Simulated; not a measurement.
Reaction (formal exchange of groups at a C–O bond): `C[O][SbH][NH2]` + `FCC=[Se]` → `CC(F)C=[Se]` + `[NH2][SbH][OH]`

Isolated molecules relaxed with PBE0-D4/def2-TZVP; ΔE leaves out vibrations. CCSD(T)/CBS is the MP2 limit (def2-TZVPP, def2-QZVPP) plus CCSD(T) − MP2 in def2-TZVPP, frozen cores. DFT in def2-TZVPP. B3LYP here is the variant with VWN-RPA as its local correlation; programs differ in this. def2 core potentials past Kr. For Sb, Se outer-core shells are correlated without core-valence functions, which leaves a few kJ/mol of doubt a bond. Scalar relativity is left out up to krypton. One conformer a species, not always the lowest.

(1) Is it downhill or uphill in electronic energy at CCSD(T)/CBS, and by how much? (Best estimate.)

(2) What do these levels give: PBE0-D4, B3LYP-D4, ωB97M-V, r2SCAN, B3LYP, HF/def2-TZVPP, SCS-MP2/def2-TZVPP, CCSD/def2-TZVPP, CCSD(T)/def2-TZVPP, HF/CBS(def2), MP2/CBS(def2), CCSD/CBS(def2)? (Estimate.)

Largest T1 diagnostic among the species: 0.014.

Answers

(1) The program gave: Downhill: ΔE = -17.1 kcal/mol.

(2) The program gave: PBE0-D4 -15.8, B3LYP-D4 -14.5, ωB97M-V -16.3, r2SCAN -16.0, B3LYP -14.4, HF/def2-TZVPP -14.4, SCS-MP2/def2-TZVPP -16.2, CCSD/def2-TZVPP -16.1, CCSD(T)/def2-TZVPP -16.2, HF/CBS(def2) -14.5, MP2/CBS(def2) -18.3, CCSD/CBS(def2) -17.0 kcal/mol.

In def2-TZVPP, CCSD(T) changes the Hartree–Fock value by −1.8 kcal/mol (the triples alone add −0.1 kcal/mol) and MP2 changes it by −3.0 kcal/mol. From PBE to PBE0 (25 % exact exchange), in def2-TZVPP and without D4, ΔE moves by −0.8 kcal/mol.

Wall times of runs on species here (7 to 10 atoms): PBE0-D4/def2-TZVPP single point (4 runs), 2.4 to 3.1 s each on 2 to 4 threads; B97M-V/def2-TZVPP single point (2 runs), 8 to 11 s each on 2 threads; PBE0-D4/def2-TZVP relaxation (4 runs), 18 to 29 s each on 2 to 4 threads; CCSD(T)/def2-TZVPP single point (4 runs), 71 s to 3 min each on 2 to 4 threads. They ran on Arm Neoverse V1 or Arm Neoverse V2. The hosts were shared with other jobs. The program was a development build.
